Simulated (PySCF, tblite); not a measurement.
Isomers of C4H7N2P, one GFN2-xTB conformer each. Single-point energies are computed at PBE0/pcSseg-1 (PySCF, gas phase, no added dispersion term), electronic only.

| SMILES | GFN2-xTB relative energy (kcal/mol) |
| --- | --- |
| CCc1[nH]ncp1 | 6.0 |
| Cc1pcnn1C | 0.0 |

Conformers: `[CH3:1][CH2:2][c:3]1[nH:4][n:5][cH:6][p:7]1` with C1–C2–C3–N4 -83°.

What does PBE0/pcSseg-1 give for the same structures?

```tsv
SMILES	PBE0/pcSseg-1 E (Eh)	PBE0/pcSseg-1 (kcal/mol)	GFN2-xTB (kcal/mol)	point group
CCc1[nH]ncp1	-606.99196	0.0	6.0	C1
Cc1pcnn1C	-606.99031	1.0	0.0	Cs
```

GFN2-xTB puts Cc1pcnn1C lowest instead. As drawn, the lower has an N–H bond, which the higher lacks. Neighbours under 2.5 kcal/mol apart (CCc1[nH]ncp1 and Cc1pcnn1C) can change places with a better method, another conformer or zero-point energy.

Which frontier levels, dipoles and rotational constants go with these structures?

| SMILES | HOMO (eV, PBE0/pcSseg-1) | LUMO (eV) | dipole (D) | A, B, C (MHz) |
| --- | --- | --- | --- | --- |
| CCc1[nH]ncp1 | -6.80 | -0.43 | 2.92 | 4265, 1774, 1384 |
| Cc1pcnn1C | -6.64 | -0.28 | 3.30 | 3418, 2464, 1458 |

What happens when harmonic zero-point energies from GFN2-xTB frequencies are added?

```tsv
SMILES	ZPE (kcal/mol)	electronic (kcal/mol)	with ZPE (kcal/mol)
CCc1[nH]ncp1	68.8	0.0	0.0
Cc1pcnn1C	68.1	1.0	0.4
```

The zero-point energies span 0.7 kcal/mol. The order is unchanged.

As an exercise, what shares would exp(−E/RT) give at 2000 K from these electronic energies alone (no entropy, no degeneracies)?

RT = 3.974 kcal/mol: CCc1[nH]ncp1 56.5 %, Cc1pcnn1C 43.5 %.

Of two of the runs behind this (PBE0/pcSseg-1 NMR shielding; inputs of 14 atoms), the shorter took 16 s of wall time and the longer 67 s, on one thread (processor not recorded).
